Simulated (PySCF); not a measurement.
Broadened absorption spectrum of Cu(IH)(OMe)

Cu(IH)(OMe), C4H7CuN2O (singlet state).
SMILES: `C[O][Cu]<-[c-]1[nH]cc[nH+]1`

The calculation used PySCF, TDDFT CAM-B3LYP/def2-SVPD, vertical, gas phase, core orbitals frozen in the response. Isolated species at its PBE0-D3(BJ)/def2-SVP geometry, gas phase.

Computed states:

```
state  E (eV)       f
   S1    4.04  0.0038
   S2    4.15   0.031
   S3    4.60  0.0060
   S4    4.70  0.0090
   S5    4.76   0.016
   S6    4.82   0.022
   S7    5.08   0.154
   S8    5.17  0.0017
   S9    5.18   0.035
  S10    5.59   0.011
  S11    5.64   0.022
  S12    5.68   0.019
  S13    5.74  0.0012
  S14    5.74   0.011
  S15    5.81  0.0023
```

Broadening: Gaussians 0.5 eV wide at half height, area fixed by f = 4.319×10⁻⁹ ∫ε dν̃. The cross-section is σ = 3.8235×10⁻²¹ ε cm², given in Mb (10⁻¹⁸ cm²). The width is an assumption, not a result. The curve ends short of the highest state used, and states not computed would add to its high-energy end.

**Question.** What does the envelope look like, and where are its maxima?

**Answer.** 
λ (nm), σ (Mb) and a bar:
```
    238.0      36.87 ##########################
    241.9      41.71 ##############################
    245.9      42.17 ##############################
    249.9      38.42 ###########################
    253.9      32.26 #######################
    257.8      25.72 ##################
    261.8      19.67 ##############
    265.8      14.76 ##########
    269.8      11.06 ########
    273.7       8.56 ######
    277.7       7.04 #####
    281.7       6.40 #####
    285.7       6.41 #####
    289.6       6.74 #####
    293.6       7.12 #####
    297.6       7.29 #####
    301.6       7.13 #####
    305.5       6.64 #####
    309.5       5.85 ####
    313.5       4.90 ###
    317.5       3.92 ###
    321.4       3.01 ##
    325.4       2.21 ##
    329.4       1.56 #
    333.4       1.06 #
    337.3       0.71 #
    341.3       0.45 
    345.3       0.28 
    349.3       0.17 
    353.2       0.10 
    357.2       0.06 
    361.2       0.03 
    365.1       0.02 
    369.1       0.01 
    373.1       0.01 
    377.1       0.00
```

Maxima: 298 nm (4.16 eV), ε about 1900, made up of S2 (87%); 244 nm (5.08 eV), ε about 11000, made up of S7 (75%) and S9 (15%) (ε in L mol⁻¹ cm⁻¹; maxima over ε = 5, shares over 10%).

**Question.** Coming from long wavelengths, where does ε first pass 100 L mol⁻¹ cm⁻¹?

**Answer.** At about 343 nm (3.62 eV), 0.42 eV below S1.

**Question.** On this curve, what absorbance would a 10⁻⁴ mol/L sample give at 280 nm over a 1 cm path?

**Answer.** 280 nm is 4.428 eV, where ε is about 1700 L mol⁻¹ cm⁻¹, so A = ε c l ≈ 0.17 (Beer–Lambert, with the gas-phase spectrum and the assumed width).

**Question.** What would ε be at 5.08 eV, the highest of these maxima, with half the width (0.25 eV)?

**Answer.** About 19300 L mol⁻¹ cm⁻¹ against 11100, a factor of about 1.7; a lone state at its own centre would give exactly 2.

All these states lie below the vertical ionisation energy of 7.14 eV (ΔSCF).

Cost: the TDDFT CAM-B3LYP/def2-SVPD run behind this (15 atoms in its input) took 9.1 min of wall time on one thread of Intel Xeon at 2.5 GHz, with a peak memory of 1.4 GiB. The host was shared with other jobs.
